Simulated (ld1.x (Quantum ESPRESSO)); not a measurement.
Configuration tests for Si (Z = 14) (TM semilocal)

| Item | Value |
| --- | --- |
| Element | silicon |
| Generator | ld1.x (Quantum ESPRESSO) 7.5 |
| Type | norm-conserving Troullier–Martins (semilocal form) |
| Functional | PBEsol |
| Relativity | scalar-relativistic |
| Frozen core | [He] |
| Valence charge | 12 |
| Reference configuration | 2s2 2p6 3s2 3p2 |
| Partial waves | 2s (bound): rc 0.85 bohr; 2p (bound): rc 0.55 bohr; 3d channel at 0.25 Ry: rc 0.65 bohr |
| Local potential | the d channel |
| Core correction | Bessel-smoothed model core, default radius (core density twice the valence density) |

Occupied shells without a wave of their own: 3p, 3s. They enter only through the test configuration that unscreens the potential, and ld1.x also counts them in the model core charge.

Energies are relative to the spin-unpolarised reference configuration 2s2 2p6 3s2 3p2; without spin polarisation the order of configurations can differ from experiment.

ld1.x takes every shell without a wave as core, so the model core holds the 3p, 3s electrons as well and exchange and correlation see them twice. This cancels in the reference configuration, but the file is broken for other ones, and its errors say nothing about a proper core correction.

| valence configuration | charge | ΔE all-electron (eV) | error AE − PS (meV) |
| --- | --- | --- | --- |
| 2s2 2p6 3s2 3p1 | +1 | 7.713 | -120 |
| 2s2 2p6 3s2 3p0 | +2 | 23.676 | -609 |
| 2s2 2p6 3s1 3p0 | +3 | 57.575 | -2246 |
| 2s2 2p6 3s0 3p4 | 0 | 13.736 | -1058 |
| 2s2 2p6 3s1 3p3 | 0 | 6.793 | -492 |
| 2s2 2p5 3s2 3p2 | +1 | 109.892 | -44 |
| 2s2 2p6 3s0 3p0 | +4 | 102.377 | -5183 |

Levels in the configuration 2s2 2p6 3s1 3p0:

| level | all-electron (eV) | pseudo (eV) |
| --- | --- | --- |
| 2s | -175.490 | -176.022 |
| 2p | -131.857 | -132.373 |
| 3s | -39.357 | -41.513 |

The potential misses its own reference levels by up to 0.4 eV.

The calculation behind this took 1.1 s of wall time on one thread (processor not recorded).
